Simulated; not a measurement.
Reactions of C2H6AlClSi (`C=[CH][AlH][SiH2]Cl`).

Gas-phase electronic energies from the program, PBE0-D4/def2-TZVP geometries. CBS: MP2 limit from def2 TZ/QZ plus the TZ coupled-cluster correction, frozen cores. This one scheme is used for every species, atoms too. DFT in def2-TZVPP. Open shells (•) are unrestricted, without spin–orbit coupling. Spin–orbit coupling would lower the free atoms: a little for Al, C, Cl, Si. For Se outer-core shells are correlated without core-valence functions, so the limit isn't a true one: a few kJ/mol of doubt a bond, and 10 to 20 or more in all where bonds break to atoms. Scalar relativity is left out up to krypton. Each species was taken in one conformer, which may not be the lowest. Close contacts that the SMILES don't draw, and that count in the energies: Cl···Al 2.50 Å in `[SiH3][CH2][AlH][SiH2]Cl`.

```tsv
reaction	CCSD(T)/CBS(def2) (eV)
`C=[CH][AlH][SiH2]Cl` + `NC[SiH3]` → `[SiH3]CN[SiH2]Cl` + `C=[CH][AlH2]`	-0.65
`C=[CH][AlH][SiH2]Cl` + H–F → `[F][AlH][SiH2]Cl` + `C=C`	-1.82
`C=[CH][AlH][SiH2]Cl` + `NBO` → `NBO[SiH2]Cl` + `C=[CH][AlH2]`	-1.04
`C=[CH][AlH][SiH2]Cl` + NH₃ → `C=[CH][AlH][NH2]` + `[SiH3]Cl`	?
`C=[CH][AlH][SiH2]Cl` → `C=[CH][AlH][Cl]` + `[SiH2]`	?
`C=[CH][AlH][SiH2]Cl` + H₂O → `C=[CH][AlH][OH]` + `[SiH3]Cl`	-1.40
`C=[CH][AlH][SiH2]Cl` + H₂ → `[AlH2][SiH2]Cl` + `C=C`	-0.04
`C=[CH][AlH][SiH2]Cl` + `F[Si](F)(F)[SeH]` → `C=C[Se][Si](F)(F)F` + `[AlH2][SiH2]Cl`	0.56
`C=[CH][AlH][SiH2]Cl` → Al• + 2 C• + Cl• + 6 H• + Si•	?
`C=[CH][AlH][SiH2]Cl` + `C[SiH3]` → `[SiH3][CH2][AlH][SiH2]Cl` + `C=C`	-0.01
```

(1) Fill in the missing values. (An estimate is asked.)

Largest T1 diagnostic: 0.018, for Al•.

Answers

(1) The calculation gave: `C=[CH][AlH][SiH2]Cl` + NH₃ → `C=[CH][AlH][NH2]` + `[SiH3]Cl`: -0.94 eV; `C=[CH][AlH][SiH2]Cl` → `C=[CH][AlH][Cl]` + `[SiH2]`: +1.65 eV; `C=[CH][AlH][SiH2]Cl` → Al• + 2 C• + Cl• + 6 H• + Si•: +38.73 eV.

Wall-clock times of runs on species here (2 to 13 atoms): PBE0-D4/def2-TZVPP single point (22 runs), 0.05 to 12 s each on 2 to 4 threads, plus one NVIDIA H100 GPU for one of the runs; PBE0-D4/def2-TZVP vibrational analysis (18 runs), 0.15 s to 6.6 min each on 2 to 4 threads. They ran on various AMD EPYC, Arm Neoverse and Intel Xeon processors (where recorded). Some hosts and some GPUs were shared, and the program was a development build.
